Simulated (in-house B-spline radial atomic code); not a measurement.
Successive ionisation energies of oganesson; each step leads to the configuration of the next row (after the last: bare). NIST's values go from ground level to ground level; the uncertainty of those that are theory runs from under 0.1 % in few-electron ions to several per cent in heavy many-electron ones. Computed with a B-spline radial code for spherical atoms: non-relativistic Hartree-Fock, average of the configuration, point nuclei.

For ions that NIST doesn't list, the configuration is carried over from the isoelectronic series.

This level leaves out relativity, spin-orbit splitting included, which matters for heavy ions.

| ion | configuration | ionisation energy (eV) | highest orbital | largest mean radius (bohr) |
| --- | --- | --- | --- | --- |
| Og104+ | [Ne] 3s2 3p2 | 17545.5 | 3p | 0.12122 |
| Og105+ | [Ne] 3s2 3p1 | 17751.8 | 3p | 0.12096 |
| Og106+ | [Ne] 3s2 | 18143.1 | 3s | 0.1207 |
| Og107+ | [Ne] 3s1 | 18345.4 | 3s | 0.12041 |
| Og108+ | [He] 2s2 2p6 | 42224.9 | 2p | 0.052304 |
| Og109+ | [He] 2s2 2p5 | 42761.3 | 2p | 0.05217 |
| Og110+ | [He] 2s2 2p4 | ? | ? | ? |
| Og111+ | [He] 2s2 2p3 | 43842.4 | 2p | 0.051904 |
| Og112+ | [He] 2s2 2p2 | 44387.1 | 2p | 0.051772 |
| Og113+ | [He] 2s2 2p1 | ? | ? | ? |
| Og114+ | [He] 2s2 | 45613.5 | 2s | 0.051509 |
| Og115+ | [He] 2s1 | ? | ? | ? |
| Og116+ | 1s2 | 187441.9 | 1s | 0.012752 |
| Og117+ | 1s1 | 189445.7 | 1s | 0.012712 |

(1) Fill in the row of Og110+.

(2) Fill in the row of Og113+.

(3) Fill in the row of Og115+.

(4) Where is the largest jump?

Results:

(1) ionisation energy (eV): 43300.5; highest orbital: 2p; largest mean radius (bohr): 0.052037.

(2) ionisation energy (eV): 44934.6; highest orbital: 2p; largest mean radius (bohr): 0.05164.

(3) ionisation energy (eV): 46090.7; highest orbital: 2s; largest mean radius (bohr): 0.051388.

(4) From Og115+ to Og116+, by a factor of 4.07 (46091 to 187440 eV); the highest orbital goes from 2s to 1s.

Timing: 14 timed runs behind this took 0.01 to 0.05 s of wall time each (median 0.02 s), on one thread (processor not recorded).
